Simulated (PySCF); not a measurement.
MP2, SCS-MP2 and SOS-MP2 from spin components

System: C₆H₁₃, charge +1, singlet, at a GFN2-xTB geometry (a state made from the parent by changing its charge). Level: MP2/6-311G** (PySCF). Sums are taken with unrounded values, so a last digit can differ.

Here is a job for PySCF.
```python
from pyscf import gto, scf, mp

mol = gto.Mole()
mol.atom = '''
    C     2.29543035   -0.42188650    0.88091911
    C     1.54687568   -0.12613041   -0.30740884
    C     0.44108727    0.75680225   -0.37829350
    C    -0.90194634   -0.14409589   -0.44833763
    C    -2.03577948    0.78987965   -0.82814170
    C    -1.14412838   -0.80856534    0.89116790
    H     1.89950399    0.04152958    1.78174322
    H     2.45016213   -1.49840188    1.00849411
    H     3.32128993   -0.05749335    0.71705600
    H     1.81589724   -0.67091439   -1.20884089
    H     0.34293602    1.41933969    0.47999586
    H     0.41596813    1.30253246   -1.32235156
    H    -0.76064403   -0.89341325   -1.22977201
    H    -2.95580036    0.20929256   -0.87509104
    H    -2.17059757    1.57422415   -0.08800864
    H    -1.88251881    1.24515936   -1.80259631
    H    -1.21936354   -0.07509573    1.69032791
    H    -2.09266880   -1.34083820    0.84739689
    H    -0.37339901   -1.53194351    1.14221433
'''
mol.basis = '6-311g**'
mol.charge = 1
mol.verbose = 3
mol.build()

mf = scf.RHF(mol)
mf.kernel()

pt = mp.MP2(mf, frozen=6)
pt.kernel()
print('E(MP2) = %.10f' % pt.e_tot)
```

It gave an SCF energy of -234.550609 Eh, a same-spin correlation energy of -0.200252 Eh and an opposite-spin one of -0.681611 Eh.

Task: Work out the MP2, SCS-MP2 (6/5 and 1/3) and SOS-MP2 (1.3 and 0) correlation and total energies.

Result: MP2: -0.681611 + (-0.200252) = -0.881863 Eh, total -235.432472 Eh, as the program printed. SCS-MP2: 1.2 × (-0.681611) + (-0.200252)/3 = -0.884684 Eh, total -235.435293 Eh. SOS-MP2: 1.3 × (-0.681611) = -0.886094 Eh, total -235.436703 Eh. Opposite spins carry 77 % of the MP2 correlation; same-spin pairs are already kept apart by exchange.
